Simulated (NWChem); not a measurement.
```tsv
	SMILES	formula	geometry optimised at
A	OBCl	BH2OCl	PBE-D3(BJ)/def2-SVP
B	[NH2][Sn][I]	SnNH2I, singlet	PBE0/def2-SVP
C	ClBF	BHClF	PBE0/def2-SVP
D	[Cl][InH][Cl]	InHCl2	PBE0/def2-SVP
```

### Question
Rank by static isotropic polarisability, lowest first, as NWChem gives it at CAM-B3LYP/def2-SVPD; def2 core potentials past Kr. Flexible species stand in one conformer each, which need not be the lowest.

### Answer
C (29.1 bohr³), A (33.7 bohr³), D (63.6 bohr³), B (91.0 bohr³)
